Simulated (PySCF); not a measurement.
**Substituent effects on chemical shifts**

Parent skeleton `[CH:1]1=[CH:2][O:3][GaH2-:4][O+:5]=[CH:6]1`; one hydrogen on atom 4 is replaced by X. Hydrogens on one atom are averaged.

[PySCF 2.14: PBE0/pcSseg-1 with gauge-including orbitals; structure optimised with PBE0-D3(BJ)/def2-SVP; in vacuum; rapidly exchanging positions averaged; a single conformation; non-relativistic]

References, each an isolated molecule treated in the same way: ¹³C (184.41 ppm), ¹H (31.27 ppm) against TMS; H2O for ¹⁷O (334.56 ppm); ⁷¹Ga (1710.18 ppm) vs GaH4-.

Parent (X = H): C1 106.2, C2 189.5, O3 320.0, Ga4 191.0, O5 320.0, C6 189.5, H(C1) 5.28, H(C2) 8.09, H(Ga4) 4.81 ppm. Effects are Δδ = δ(X) − δ(H), positive for deshielding.

Known members:
| X | C1 | C2 | O3 | Ga4 | O5 | C6 | H(C1) | H(C2) | H(Ga4) |
| --- | --- | --- | --- | --- | --- | --- | --- | --- | --- |
| CH2OCH3 | +0.5 | +0.3 | -4.7 | +17.8 | -3.8 | +0.3 | -0.09 | -0.02 | -0.04 |
| NMe2 | +0.5 | +0.3 | +13.2 | -37.7 | +13.2 | +0.3 | +0.07 | +0.15 | -0.35 |
| cPr | +0.1 | +0.3 | +15.1 | +24.3 | -4.7 | +0.0 | -0.12 | +0.07 | +0.03 |

Four more derivatives gave (Δδ, ppm):
```tsv
compound	C1	C2	O3	Ga4	O5	C6	H(C1)	H(C2)	H(Ga4)
1	+0.4	+0.6	-3.9	+17.1	-4.9	+0.5	-0.01	+0.03	+0.00
2	+0.4	+0.4	+2.0	-10.2	+3.0	-0.2	+0.06	+0.05	-0.14
3	+0.9	+0.2	+11.2	-66.5	+4.8	+0.3	+0.13	+0.10	+0.12
4	+0.6	+0.4	-3.4	-63.4	-3.4	+0.4	-0.01	-0.01	-0.07
```

Their substituents are CH2Cl, CH2F, CH=NH, OiPr. Which is which?

Answers

1: X = CH2F (F[CH2][Ga@@H-]1[O]C=CC=[O+]1); 2: X = CH2Cl (Cl[CH2][Ga@@H-]1[O]C=CC=[O+]1); 3: X = OiPr (CC(C)[O][Ga@H-]1[O]C=CC=[O+]1); 4: X = CH=NH ([H]/N=[CH]/[Ga@@H-]1[O]C=CC=[O+]1).

Unscaled 17O shifts of doubly bonded oxygen tend to come out too high, by tens of ppm or more. Experimental scales use liquid or dissolved standards, which lie at an offset from isolated H2O (liquid H2O: subtract about 36 ppm).

Time and hardware: 8 timed runs behind this (PBE0/pcSseg-1 NMR shielding; inputs of 11 to 21 atoms) needed 22 s to 2.7 min of wall time each (median 96 s), on one thread of various Arm Neoverse and Intel Xeon processors (where recorded). Some hosts were shared with other jobs.
